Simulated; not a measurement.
C₇H₈, charge -1, doublet, at a GFN2-xTB geometry (a state made from the parent by changing its charge; the spin is typed, not shown lowest) (a gas-phase anion, which may not be bound at this level). Base run: HF/def2-SVP run with an electronic-structure code.

The input:
Input:
```yaml
crystal:
  periodic: [false, false, false]
  atoms:
    - {symbol: C, position_ang: [1.26125132, -0.45356682, 0.60808429]}
    - {symbol: C, position_ang: [0.87060627, 0.85155366, 0.82652607]}
    - {symbol: C, position_ang: [-0.27399847, 1.11718853, -0.12412588]}
    - {symbol: C, position_ang: [-1.39884063, 0.24600691, 0.38596598]}
    - {symbol: C, position_ang: [-1.00819558, -1.05911358, 0.16752420]}
    - {symbol: C, position_ang: [0.35721431, -0.99165355, -0.47708886]}
    - {symbol: C, position_ang: [0.18400428, 0.27757906, -1.32938740]}
    - {symbol: H, position_ang: [1.79095330, -1.09208161, 1.30761349]}
    - {symbol: H, position_ang: [1.03608247, 1.42989423, 1.72972386]}
    - {symbol: H, position_ang: [-0.51740316, 2.17003440, -0.31741024]}
    - {symbol: H, position_ang: [-2.12638547, 0.58606651, 1.11580460]}
    - {symbol: H, position_ang: [-1.37151464, -1.93590933, 0.69369423]}
    - {symbol: H, position_ang: [0.69945267, -1.89540421, -0.99785443]}
    - {symbol: H, position_ang: [-0.58293875, 0.17758955, -2.10352570]}
    - {symbol: H, position_ang: [1.11950465, 0.63184520, -1.77303610]}
basis:
  gaussian:
    orbitals: def2-SVP
hamiltonian:
  xc: hf
total_charge: -1
magnetization: {spin_polarized: true, initial_magnetization: 1}
```

Variants of this job, named by their change:

```tsv
change	ΔE vs base (mEh)
base	0.000
lower_state_search = light	0.000
forces = on	-0.014
lower_state_search = off	0.000
nuclear_model = gaussian	0.022
point_charge = charge:1.0 position_ang:4.6659, -2.1924, 1.8465	-109.6
accuracy = high	-0.018
point_charge = charge:-1.0 position_ang:-1.976, -3.8319, -3.3988	90.255
point_charge = charge:0.5 position_ang:-3.3491, 4.3379, 0.1667	-48.654
fitting.mean_field = def2-universal-JKFIT	0.120
lower_state_search = full	0.000
```

A gas-phase anion may not be bound at this level; its values then depend on the basis.
